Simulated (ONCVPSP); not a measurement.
# Bk (Z = 97): one change to an ONCV potential, before and after

* Element: berkelium
* Generator: ONCVPSP 4.0.1
* Type: optimised norm-conserving Vanderbilt (ONCV)
* Functional: PBE
* Relativity: scalar-relativistic
* Frozen core: [Xe] 4f14 5d10
* Valence charge: 19
* Reference configuration: 5f9 6s2 6p6 6d1 7s1
* Partial waves: 6s+7s: rc 1.85 bohr, ncon 3, nbas 6, qcut 6.5 1/bohr, 2 projectors; 6p: rc 2.70 bohr, ncon 4, nbas 8, qcut 6 1/bohr, 2 projectors, debl 3.4 Ha; 6d: rc 3.05 bohr, ncon 4, nbas 7, qcut 2.9 1/bohr, 3 projectors, debl 3.3 Ha; 5f: rc 1.05 bohr, ncon 5, nbas 10, qcut 11.5 1/bohr, 1 projector
* Local potential: polynomial inside 1.05 bohr (lpopt 1, dvloc0 0 Ha)
* Core correction: polynomial model core, fcfact 0.75

Change: d: qcut 2.4.

Cutoffs: the cutoffs (Ha) at which the residual kinetic energy of the hardest occupied pseudo-wave falls to 1 and 0.1 mHa per electron; they do not see the model core or the augmentation charge, which bear on the density cutoff. Errors are all-electron minus pseudo energies relative to the spin-unpolarised reference configuration.

Q: How do hardness, ghosts and transferability respond?

A: The potential gets neither clearly harder nor softer (103 Ha and 347 Ha → 103 Ha and 347 Ha); both files keep a bound ghost (s); of the 3 tests that both files solve, the error grows in 1 and shrinks in 2 by more than 15 % and 0.3 meV (median size 3.2 → 4.4 meV).

| quantity | base | changed |
| --- | --- | --- |
| cutoff, loose | 103 Ha | 103 Ha |
| cutoff, tight | 347 Ha | 347 Ha |
| loose cutoff by channel | s 15 Ha, p 5.7 Ha, d 5.5 Ha, f 103 Ha | s 15 Ha, p 5.7 Ha, d 13 Ha, f 103 Ha |
| bound ghosts | s | s |
| GHOST(+) flags under 300 eV | p at 39.3 eV, d at 252.5 eV | p at 39.3 eV, d at 236.7 eV |
| tests with a reliable result | 3 of 4 | 3 of 4 |
| error for 5f9 6s2 6p6 6d0 7s2, meV [ΔE -3.04 eV] | +3.1 | +4.4 |
| error for 5f9 6s2 6p6 6d0 7s1, meV [ΔE 3.48 eV] | -3.2 | -2.1 |
| error for 5f8 6s2 6p6 6d1 7s2, meV [ΔE 1.17 eV] | +45 | +38 |
| s: phases at 1.88 bohr within 0.05 rad from the reference energy up to (Ha; the scan ends near 5) | to the end of the scan | to the end of the scan |
| p: phases at 2.74 bohr within 0.05 rad from the reference energy up to (Ha; the scan ends near 5) | n/a | n/a |
| d: phases at 3.09 bohr within 0.05 rad from the reference energy up to (Ha; the scan ends near 5) | to the end of the scan | to the end of the scan |
| f: phases at 1.07 bohr within 0.05 rad from the reference energy up to (Ha; the scan ends near 5) | to the end of the scan | to the end of the scan |
| rms error of d²Exc/dni dnj with the model core, mHa | 0.63 | 0.63 |

 A true bound ghost makes a file unfit for plane-wave use even where its test errors are small: the radial tests pick states by their node count and pass the ghost by.

Run times: of two timed runs behind this, the shorter took 8.5 s of wall time and the longer 8.9 s, on one thread (processor not recorded).
